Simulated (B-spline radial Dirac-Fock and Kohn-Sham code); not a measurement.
## Electron momentum distribution of No³³⁺: Compton profiles

System: the No³³⁺ ion, [Xe] 4f14 5d1.

Method: the impulse approximation on Dirac-Fock densities. Computed with an atomic code on a B-spline grid. pz is in atomic units of momentum; subshell profiles are per electron, for a selection of subshells; open shells are spread over both j values by their weights.

| pz | J total | J 2p1/2 | J 3s1/2 | J 4d5/2 | J 5d5/2 |
| --- | --- | --- | --- | --- | --- |
| 0 | 3.395 | 0.0107 | 0.0498 | 0.0507 | 0.0962 |
| 0.4 | 3.384 | 0.0107 | 0.0497 | 0.0507 | 0.0962 |
| 0.5 | 3.378 | 0.0107 | 0.0496 | 0.0507 | 0.0962 |
| 0.6 | 3.370 | 0.0107 | 0.0496 | 0.0507 | 0.0962 |
| 0.8 | 3.350 | 0.0107 | 0.0494 | 0.0507 | 0.0962 |
| 1 | 3.324 | 0.0107 | 0.0492 | 0.0507 | 0.0961 |
| 1.2 | 3.292 | 0.0107 | 0.0489 | 0.0506 | 0.0961 |
| 1.4 | 3.253 | 0.0107 | 0.0486 | 0.0506 | 0.0959 |
| 1.6 | 3.208 | 0.0107 | 0.0483 | 0.0506 | 0.0956 |
| 1.8 | 3.158 | 0.0107 | 0.0479 | 0.0506 | 0.0951 |
| 2 | 3.101 | 0.0107 | 0.0474 | 0.0506 | 0.0943 |
| 2.5 | 2.940 | 0.0107 | 0.0461 | 0.0505 | 0.0906 |
| 3 | 2.763 | 0.0107 | 0.0446 | 0.0503 | 0.0837 |
| 4 | 2.418 | 0.0107 | 0.0410 | 0.0493 | 0.0609 |
| 5 | 2.145 | 0.0107 | 0.0368 | 0.0468 | 0.0351 |
| 7 | 1.747 | 0.0107 | 0.0277 | 0.0368 | 0.00957 |
| 10 | 1.189 | 0.0106 | 0.0156 | 0.0174 | 0.00726 |
| 15 | 0.6196 | 0.0103 | 0.00549 | 0.00326 | 0.00169 |
| 20 | 0.3628 | 0.00977 | 0.00381 | 0.00229 | 0.000632 |
| 30 | 0.1495 | 0.00783 | 0.00300 | 0.00135 | 0.000431 |
| 40 | 0.07406 | 0.00557 | 0.00119 | 0.000437 | 0.000147 |
| 60 | 0.02508 | 0.00237 | 0.000144 | 4.09e-05 | 1.39e-05 |
| 100 | 0.006324 | 0.000432 | 9.80e-05 | < 1e-6 | < 1e-6 |

J(0) = 3.395. The 5p3/2 subshell gives the largest part, 14 %.

Mean momentum ⟨p⟩ by subshell (a.u.): 1s1/2 138, 2s1/2 48.9, 2p1/2 62.8, 2p3/2 46.7, 3s1/2 23.7, 3p1/2 28.1, 3p3/2 23.3, 3d3/2 28.0, 3d5/2 26.7, 4s1/2 12.9, 4p1/2 14.5, 4p3/2 12.6, 4d3/2 14.3, 4d5/2 13.7, 4f5/2 15.3, 4f7/2 15.1, 5s1/2 7.40, 5p1/2 8.06, 5p3/2 7.30, 5d3/2 7.92, 5d5/2 7.72.
